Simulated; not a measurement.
The same group exchange along the group Sc, Y.

Calculated with an electronic-structure code (gas phase, PBE0-D4/def2-TZVP geometries, no zero-point term in ΔE). CCSD(T)/CBS is the MP2 limit (def2-TZVPP, def2-QZVPP) plus CCSD(T) − MP2 in def2-TZVPP, frozen cores. Double bonds are as drawn, so ΔE can hold a change between cis and trans. DFT in def2-TZVPP. Elements past krypton have def2 core potentials. For Sc, Y outer-core shells are correlated without core-valence functions, which leaves a few kJ/mol of doubt a bond. Scalar relativity is left out up to krypton. Each species was taken in one conformer, which may not be the lowest.

```tsv
reaction	ωB97M-V (kJ/mol)	ωB97X-V (kJ/mol)	HF/CBS(def2) (kJ/mol)	PBE0-D4 (kJ/mol)	CCSD(T)/CBS(def2) (kJ/mol)
`[NH2][Sc]([NH2])[NH2]` + `C/C(S)=C/O` → `[NH2][Sc]([NH2])[OH]` + `C/C(S)=C/N`	-102	-103	-102	-102	-101
`[NH2][Y]([NH2])[NH2]` + `C/C(S)=C/O` → `[NH2][Y]([NH2])[OH]` + `C/C(S)=C/N`	-105	-106	-105	-104	-103
```

Largest T1 diagnostic: 0.015, for `[NH2][Sc]([NH2])[OH]`.

Wall times of runs on species here (9 to 12 atoms): PBE0-D4/def2-TZVPP single point (6 runs), 1.9 to 3 s each; CCSD(T)/def2-TZVPP single point (6 runs), 86 s to 2.8 min each. They ran on 4 threads of Arm Neoverse V1 or Arm Neoverse V2. The hosts were shared, so the times are rough. The program was a development build.
